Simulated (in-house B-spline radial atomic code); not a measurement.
# Ionising the thorium ion Th⁷³⁺ with different functionals

Computed with an all-electron radial atomic-structure program (B-spline basis): four-component Dirac-Coulomb Hamiltonian, Fermi nucleus of rms radius 5.7848 fm, spin-restricted, spherical fractional occupations for the functionals. The ionisation energy is the difference of two self-consistent energies, [Ne] 3s2 3p5 → [Ne] 3s2 3p4, without Breit or QED terms; ε is the level of the shell that loses the electron (mean over j). The electron is taken from both j subshells in proportion to 2j + 1, so the result is a j average, not the step between ground levels.

| method | rung | ΔSCF (eV) | -ε(3p) (eV) |
| --- | --- | --- | --- |
| BLYP | GGA | 9707.6 | 9626.3 |
| PBEsol | GGA | ? | ? |
| RPBE | GGA | 9707.2 | 9626.0 |
| BP86 | GGA | ? | ? |

Problem. What does BP86 give?

Solution. ΔSCF 9708.3 eV, and -ε(3p) = 9627.1 eV.

Problem. What does PBEsol give?

Solution. ΔSCF 9705.6 eV, and -ε(3p) = 9624.3 eV.

Problem. How do they compare with the NIST value?

Solution. NIST lists 9370 eV ± 90 (tabulated theory, ground level to ground level). Errors run from +335.6 to +338.3 eV. The correlated functionals all miss on the same side by more than they spread, so the cause is common to them (Breit-QED terms, spin polarisation, the choice among j levels, multiplet and fine-structure energies, or a listed next ion that isn't the cheapest removal here) and closeness doesn't rank the functionals.

Cost: 4 timed runs behind this took 0.32 to 0.63 s of wall time each, on one thread (processor not recorded).
